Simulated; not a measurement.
Lr, configuration [Rn] 5f13 6d2 7s2 (not the ground configuration). Method: scalar-relativistic Kohn-Sham, BLYP, spin-polarised, spherical densities, finite nucleus; open shells are filled with parallel spins first (spin-orbit coupling, left out, can overturn this in heavy ions); Fermi nuclear charge, rms radius 5.95 fm (estimated from 0.836 A^(1/3) + 0.57 fm); computed with a radial shooting solver on a logarithmic mesh with Libxc functionals.

Radial electron density D(r) = 4 pi r^2 rho(r):

| r (bohr) | D(r) (e/bohr) | spin D(r) |
|---|---|---|
| 0.002045 | 85.23 | -0.00000155 |
| 0.002817 | 110.5 | -0.00000862 |
| 0.003879 | 134.8 | -0.0000278 |
| 0.005342 | 151.6 | -0.0000750 |
| 0.007356 | 154.7 | -0.000179 |
| 0.01005 | 144.3 | -0.000368 |
| 0.01384 | 133.7 | -0.000615 |
| 0.01906 | 146.4 | -0.000532 |
| 0.02625 | 186.0 | 0.00127 |
| 0.03614 | 209.8 | 0.00789 |
| 0.04978 | 183.3 | 0.0229 |
| 0.06855 | 168.6 | 0.0476 |
| 0.09365 | 202.9 | 0.0903 |
| 0.129 | 178.7 | 0.202 |
| 0.1776 | 134.7 | 0.376 |
| 0.2446 | 156.1 | 0.306 |
| 0.3368 | 102.4 | 0.0000989 |
| 0.4638 | 57.59 | 0.404 |
| 0.6337 | 55.14 | 1.18 |
| 0.8727 | 34.39 | 1.15 |
| 1.202 | 18.42 | 0.905 |
| 1.655 | 8.247 | 0.943 |
| 2.279 | 3.039 | 0.833 |
| 3.139 | 1.389 | 0.503 |
| 4.288 | 0.5813 | 0.197 |
| 5.905 | 0.1342 | 0.0459 |
| 8.132 | 0.01456 | 0.00643 |
| 11.2 | 0.0007121 | 0.000477 |

D(r) has 5 maxima, at r = 0.00668, 0.0356, 0.101, 0.243, 0.553 bohr, and minima at 0.0143, 0.0633, 0.176, 0.491 bohr, inside which lie 1.80, 10.69, 30.31, 63.43 electrons.

The run behind this needed 0.57 s on one thread (processor not recorded).
